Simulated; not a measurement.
Question: The mean radii <r> (bohr) of the occupied orbitals of an atom or ion are listed with their occupations. All-electron calculation, Dirac Kohn-Sham, PBE, spin-unpolarised, spherical densities, point nucleus. Program: a radial shooting solver on a logarithmic mesh with Libxc functionals.

| orbital | occ. | <r> |
|---|---|---|
| 1s1/2 | 2 | 0.01278 |
| 2s1/2 | 2 | 0.05281 |
| 2p1/2 | 2 | 0.04253 |
| 2p3/2 | 4 | 0.05333 |
| 3s1/2 | 2 | 0.1378 |
| 3p1/2 | 2 | 0.1292 |
| 3p3/2 | 4 | 0.1486 |
| 3d3/2 | 4 | 0.1278 |
| 3d5/2 | 6 | 0.1334 |
| 4s1/2 | 2 | 0.2984 |
| 4p1/2 | 2 | 0.2961 |
| 4p3/2 | 4 | 0.3337 |
| 4d3/2 | 4 | 0.3287 |
| 4d5/2 | 6 | 0.3397 |
| 4f5/2 | 6 | 0.3250 |
| 4f7/2 | 8 | 0.3304 |
| 5s1/2 | 2 | 0.6138 |
| 5p1/2 | 2 | 0.6355 |
| 5p3/2 | 4 | 0.7155 |
| 5d3/2 | 4 | 0.7914 |
| 5d5/2 | 6 | 0.8194 |
| 6s1/2 | 2 | 1.359 |
| 6p1/2 | 2 | 1.520 |
| 6p3/2 | 4 | 1.775 |
| 5f5/2 | 3.42857 | 1.252 |
| 5f7/2 | 4.57143 | 1.298 |

Name the element and its charge. Open shells, if any, are shared by 2j + 1.

Answer: Z = 96, curium, charge +2: Cm2+ in [Rn] 5f8. The 1s radius gives Z: for a bare nucleus <r> = (2 gamma + 1)/(2Z) with gamma = sqrt(1 - (Z/c)^2), 0.01264 bohr for Z = 96, and screening makes it slightly larger (0.01278 here). The occupations add up to 94, and the charge is Z minus that.

The calculation behind this took 0.17 s on one thread of Intel Xeon 6975P-C. The host was shared with other jobs, which can slow a run.
